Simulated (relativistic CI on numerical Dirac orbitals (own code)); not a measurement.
# Calculated levels, Hs⁹⁰⁺

Calculated at this level of theory: Dirac-Coulomb-Breit CI, orbitals from a KLI potential per configuration, model QED, unscaled Slater integrals (own radial code, finite nucleus).

Configurations in the expansion (outside the closed core [Ne]): 3s²3p⁶, 3s²3p⁵3d, 3s3p⁶3d, 3s²3p⁵4s, 3s²3p⁵4p, 3s²3p⁵4d, 3s²3p⁵4f, 3s3p⁶4s, 3s3p⁶4p, 3p⁶3d4p, 3s3p⁶4d, 3s²3p⁵5s, 3s3p⁶4f, 3s²3p⁵5p, 3s²3p⁵5d, 3s²3p⁵5f, 3s²3p⁵5g, 3s²3p⁵6s, 3s3p⁶5s, 3s²3p⁵6p, 3s²3p⁵6d, 3s3p⁶5p, 3p⁶3d², 3p⁵3d³, 3p⁵3d²4s, 3p⁵3d²4p, 3p⁵3d²4d, 3p⁵3d²4f, 3p⁶3d4s, 3p⁵3d4s², 3p⁵3d4s4p, 3p⁵3d4s4d, 3p⁵3d4s4f. Double excitations out of closed p, d and f shells are left out; levels of such configurations are missing from the list, as are those of other unlisted configurations, and high levels can miss mixing partners. These lack a partner that the ground configuration has and come out too high: 3s²3p⁵5s, 3s²3p⁵5p, 3s²3p⁵5d, 3s²3p⁵5f, 3s²3p⁵5g.

| No. | Configuration | Term | J | E (10³ cm⁻¹) | % | Landé g | jj configuration (%) |
| --- | --- | --- | --- | --- | --- | --- | --- |
| 1 | 3s²3p⁶ | ¹S | 0 | 0.0 | 100 |  | closed (100) |
| 2 | 3s²3p⁵3d | ³P° | 0 | 3168.8 | 100 |  | 3p3/2^3 3d3/2 (100) |
| 3 | 3s²3p⁵3d | ³P° | 1 | 3334.8 | 59 | 1.076 | 3p3/2^3 3d3/2 (100) |
| 4 | 3s²3p⁵3d | ³F° | 3 | 3343.1 | 54 | 1.036 | 3p3/2^3 3d3/2 (100) |
| 5 | 3s²3p⁵3d | ³D° | 2 | 3410.4 | 53 | 1.038 | 3p3/2^3 3d3/2 (100) |
| 6 | 3s²3p⁵3d | ³F° | 4 | 6860.8 | 100 | 1.220 | 3p3/2^3 3d5/2 (100) |
| 7 | 3s²3p⁵3d | ¹D° | 2 | 6944.3 | 47 | 1.182 | 3p3/2^3 3d5/2 (100) |
| 8 | 3s²3p⁵3d | ³D° | 3 | 7084.5 | 71 | 1.208 | 3p3/2^3 3d5/2 (100) |
| 9 | 3s²3p⁵3d | ¹P° | 1 | 7468.0 | 60 | 1.031 | 3p3/2^3 3d5/2 (99) |
| 10 | 3s²3p⁵3d | ³F° | 2 | 22456.3 | 74 | 0.732 | 3p1/2 3p3/2^4 3d3/2 (100) |
| 11 | 3s²3p⁵3d | ³D° | 1 | 22973.3 | 48 | 0.807 | 3p1/2 3p3/2^4 3d3/2 (100) |
| 12 | 3s3p⁶3d | ³D | 1 | 25752.1 | 100 | 0.471 | 3s 3d3/2 (100) |
| 13 | 3s3p⁶3d | ³D | 2 | 25855.3 | 64 | 1.071 | 3s 3d3/2 (100) |
| 14 | 3s²3p⁵3d | ³P° | 2 | 26109.0 | 47 | 1.261 | 3p1/2 3p3/2^4 3d5/2 (100) |
| 15 | 3s²3p⁵3d | ³F° | 3 | 26170.0 | 44 | 1.079 | 3p1/2 3p3/2^4 3d5/2 (100) |
| 16 | 3s3p⁶3d | ³D | 3 | 29360.1 | 100 | 1.302 | 3s 3d5/2 (100) |
| 17 | 3s3p⁶3d | ¹D | 2 | 29562.4 | 64 | 1.034 | 3s 3d5/2 (100) |
| 18 | 3s²3p⁵4s | ³P° | 2 | 43293.8 | 100 | 1.471 | 3p3/2^3 4s (100) |
| 19 | 3s²3p⁵4s | ¹P° | 1 | 43350.9 | 66 | 1.134 | 3p3/2^3 4s (100) |
| 20 | 3s²3p⁵4p | ³P | 1 | 44550.2 | 50 | 1.473 | 3p3/2^3 4p1/2 (100) |
| 21 | 3s²3p⁵4p | ³D | 2 | 44566.7 | 50 | 1.136 | 3p3/2^3 4p1/2 (100) |
| 22 | 3p⁶3d² | ³F | 2 | 51721.3 | 69 | 0.760 | 3d3/2^2 (100) |
| 23 | 3s²3p⁵4p | ³D | 3 | 52033.7 | 100 | 1.310 | 3p3/2^3 4p3/2 (100) |
| 24 | 3s²3p⁵4p | ¹P | 1 | 52034.3 | 56 | 1.306 | 3p3/2^3 4p3/2 (100) |
| 25 | 3p⁶3d² | ³P | 0 | 52070.8 | 63 |  | 3d3/2^2 (100) |
| 26 | 3s²3p⁵4p | ³P | 2 | 52116.2 | 67 | 1.310 | 3p3/2^3 4p3/2 (100) |
| 27 | 3s²3p⁵4p | ¹S | 0 | 52400.9 | 65 |  | 3p3/2^3 4p3/2 (100) |
| 28 | 3s²3p⁵4d | ³P° | 0 | 53497.4 | 100 |  | 3p3/2^3 4d3/2 (100) |
| 29 | 3s²3p⁵4d | ³P° | 1 | 53562.4 | 56 | 1.066 | 3p3/2^3 4d3/2 (100) |
| 30 | 3s²3p⁵4d | ³F° | 3 | 53565.2 | 53 | 1.041 | 3p3/2^3 4d3/2 (100) |

Energies count from the lowest computed level; ° marks odd parity. Filled j subshells are mostly left out of the jj labels.

The mean weight of the leading LS term, summed over parents, in these 30 levels is 69 %, and that of the leading jj configuration (from the same eigenvectors) 100 %, so jj coupling describes them better and the LS labels are nominal.

At this charge energies of transitions that change n are usually good to better than 1 %, and those within a shell (Δn = 0) to a few per cent.

LS names give the leading component of a level, which can be under half, so a name can repeat, a term be missing and a line seem to break the LS rules.

The calculation behind this needed 7 s on one thread of Arm Neoverse N1. The host was shared, so the time is rough.
